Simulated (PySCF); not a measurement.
Computed with PBE-D3(BJ)/def2-TZVP // r2SCAN-D4/def2-TZVP (PySCF). Isolated molecules, 0 K electronic values unless said otherwise. One relaxed conformer stands for a flexible species; it need not be the lowest. 

Reference species (SMILES): `[H]/N=C\B=N` (neutral, multiplicity 1).

The HOMO comes out as -6.41 eV and the HOMO–LUMO gap is 3.71 eV. The LUMO is -2.70 eV.

After one change: the HOMO falls by 1.04 eV; the HOMO–LUMO gap increases by 1.42 eV; the LUMO rises by 0.38 eV.

Problem. Name the change that produced these shifts. The new species is one of these.
(A) `BNC#N`
(B) `BN=C=N`
(C) `N#CBN`
(D) `[H]/N=B/N=C`

Solution. A, `BNC#N`
